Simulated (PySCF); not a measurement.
## Steps of a relaxation of Pm(CH3)3

Pm(CH3)3 (singlet in the valence; each metal's 4f electrons, 4 of them, lie in its core potential, out of spins and levels). PySCF 2.14.0, RKS PBE0, Pm lcecp-1-SVP with ECP50, C def2-SVP, H def2-SVP; non-relativistic Hamiltonian with scalar-relativistic core potentials where named; density fitting; no spin-orbit coupling. Origin of the start: displaced along the imaginary mode. Columns: position (Å) and force (eV/Å). Energies are counted from the last step; some of the 18 steps are shown. Forces carry noise of the integration grid, about 0.01 to 0.03 eV/Å.

Run from Python with OMP_NUM_THREADS=2. Where DIIS fails, smearing, a level shift and second-order steps follow.
It took 100 s on 2 threads of Arm Neoverse V1, on a shared host, from the converged density of the start.

```xyz
13
step 0  E = 0.179 eV
Pm    0.0000    0.0000   -0.0314     0.00    0.00   -0.12
C     2.4525   -0.0188    0.1022     0.25    0.05    0.03
H     2.8749    0.3775   -0.8600    -0.11   -0.13    0.31
H     2.8763    0.6472    0.8967    -0.11   -0.22   -0.26
H     2.9184   -1.0239    0.2500    -0.11    0.30   -0.04
C    -1.2100    2.1333    0.1022    -0.17    0.19    0.03
H    -1.7644    2.3010   -0.8600     0.17   -0.03    0.31
H    -1.9987    2.1673    0.8967     0.25    0.01   -0.26
H    -0.5724    3.0394    0.2500    -0.21   -0.25   -0.04
C    -1.2425   -2.1146    0.1022    -0.08   -0.24    0.02
H    -1.1105   -2.6785   -0.8600    -0.06    0.16    0.31
H    -0.8777   -2.8146    0.8967    -0.13    0.21   -0.26
H    -2.3460   -2.0154    0.2500     0.32   -0.06   -0.04
```

```xyz
13
step 6  E = 0.066 eV
Pm    0.0000    0.0000   -0.5142     0.00    0.00    0.11
C     2.3883   -0.0143    0.0858    -0.08    0.02   -0.02
H     2.9752    0.3138   -0.8027    -0.04   -0.02    0.05
H     2.6756    0.6900    0.8941    -0.07   -0.04   -0.05
H     2.8095   -1.0000    0.3727    -0.08    0.05   -0.01
C    -1.1818    2.0755    0.0858     0.02   -0.08   -0.02
H    -1.7594    2.4197   -0.8027     0.04   -0.03    0.05
H    -1.9354    1.9722    0.8941     0.07   -0.04   -0.05
H    -0.5387    2.9331    0.3727     0.00   -0.10   -0.02
C    -1.2066   -2.0612    0.0858     0.06    0.06   -0.02
H    -1.2159   -2.7335   -0.8027     0.00    0.05    0.05
H    -0.7402   -2.6622    0.8941     0.01    0.08   -0.05
H    -2.2708   -1.9330    0.3727     0.09    0.05   -0.01
```

```xyz
13
step 11  E = 0.009 eV
Pm    0.0000    0.0000   -0.8157     0.00    0.00    0.02
C     2.2514   -0.0007    0.0612     0.06   -0.01   -0.04
H     2.9707    0.2880   -0.7349     0.03   -0.02    0.05
H     2.4031    0.7176    0.8893    -0.02    0.01   -0.01
H     2.5719   -0.9931    0.4348    -0.01    0.03   -0.01
C    -1.1251    1.9501    0.0612    -0.02    0.06   -0.03
H    -1.7347    2.4287   -0.7349     0.00    0.03    0.05
H    -1.8230    1.7223    0.8893     0.00   -0.02   -0.01
H    -0.4259    2.7239    0.4348    -0.02   -0.02   -0.01
C    -1.1263   -1.9494    0.0612    -0.05   -0.05   -0.03
H    -1.2359   -2.7167   -0.7349    -0.03   -0.02    0.05
H    -0.5801   -2.4399    0.8893     0.01    0.01   -0.01
H    -2.1460   -1.7308    0.4348     0.03   -0.01   -0.01
```

**Question.** Where does the relaxation end?

**Answer.** It converges at step 17 in C3:
```xyz
13
step 17  E = 0
Pm    0.0000    0.0000   -0.8767
C     2.2439    0.0022    0.0369
H     3.0373    0.2759   -0.6873
H     2.3239    0.7278    0.8697
H     2.5227   -0.9863    0.4513
C    -1.1238    1.9422    0.0369
H    -1.7576    2.4925   -0.6873
H    -1.7923    1.6486    0.8697
H    -0.4072    2.6779    0.4513
C    -1.1201   -1.9443    0.0369
H    -1.2797   -2.7684   -0.6873
H    -0.5316   -2.3765    0.8697
H    -2.1156   -1.6916    0.4513
```

**Question.** How did the contacts change?

**Answer.** 
| contact | start (Å) | end (Å) |
| --- | --- | --- |
| Pm1–C2 (CH3) | 2.456 | 2.423 |
| Pm1–C6 (CH3) | 2.456 | 2.423 |
| Pm1–C10 (CH3) | 2.456 | 2.423 |


An lcecp potential fixes the number of 4f electrons, so in runs with it no electron can move into or out of that shell.
